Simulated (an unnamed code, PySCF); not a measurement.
C5H12Si, SMILES [SiH3]CC1CCC1. Atoms are numbered in the order given.

```xyz
18

Si     2.2306     0.4571     0.5390
C      0.7724    -0.7442     0.5080
C     -0.3462    -0.3406    -0.4443
C     -1.6821    -1.1297    -0.4402
C     -2.4182     0.2048    -0.6971
C     -1.1708     0.9425    -0.1596
H      2.8133     0.6010    -0.8318
H      3.3001    -0.0371     1.4598
H      1.7977     1.8105     1.0055
H      1.1588    -1.7459     0.2416
H      0.3746    -0.8343     1.5368
H      0.0395    -0.2967    -1.4804
H     -1.8967    -1.5171     0.5708
H     -1.8057    -1.9513    -1.1647
H     -3.3803     0.3743    -0.1885
H     -2.5568     0.3857    -1.7754
H     -1.2480     1.1174     0.9279
H     -0.8641     1.8846    -0.6428
```

Geometry optimised at r2SCAN-D4/def2-SVP. Other conformers were not sampled.

Two levels are set side by side: PBE-D3(BJ)/def2-SVP (unnamed code) and r2SCAN-D4/def2-SVP (unnamed code). Each level has its own optimised geometry; the coordinates shown are those of the second. Frequencies come from the Hessian of PySCF at each geometry. Differences are taken from unrounded values.

| quantity | r2SCAN-D4 | PBE-D3(BJ) | PBE-D3(BJ) minus r2SCAN-D4 |
|---|---|---|---|
| mean bond length (Å) | 1.335 | 1.342 | 0.007 |
| bond Si1–C2 (Å) | 1.890 | 1.900 | 0.010 |
| bond C2–C3 (Å) | 1.524 | 1.527 | 0.003 |
| bond C3–C4 (Å) | 1.552 | 1.556 | 0.005 |
| bond C3–C6 (Å) | 1.552 | 1.556 | 0.004 |
| bond C4–C5 (Å) | 1.545 | 1.550 | 0.004 |
| bond C5–C6 (Å) | 1.546 | 1.550 | 0.004 |
| bond Si1–H7 (Å) | 1.496 | 1.507 | 0.011 |
| bond Si1–H8 (Å) | 1.495 | 1.506 | 0.011 |
| bond Si1–H9 (Å) | 1.496 | 1.506 | 0.011 |
| bond C2–H10 (Å) | 1.106 | 1.113 | 0.006 |
| bond C2–H11 (Å) | 1.107 | 1.113 | 0.007 |
| bond C3–H12 (Å) | 1.106 | 1.113 | 0.006 |
| bond C4–H13 (Å) | 1.104 | 1.110 | 0.007 |
| bond C4–H14 (Å) | 1.102 | 1.109 | 0.007 |
| bond C5–H15 (Å) | 1.101 | 1.108 | 0.007 |
| bond C5–H16 (Å) | 1.102 | 1.109 | 0.007 |
| highest harmonic wavenumber (cm⁻¹) | 3124 | 3059 | -64 |
| mean harmonic wavenumber (cm⁻¹) | 1398 | 1364 | -34 |
| zero-point energy (kcal/mol) | 95.92 | 93.60 | -2.32 |
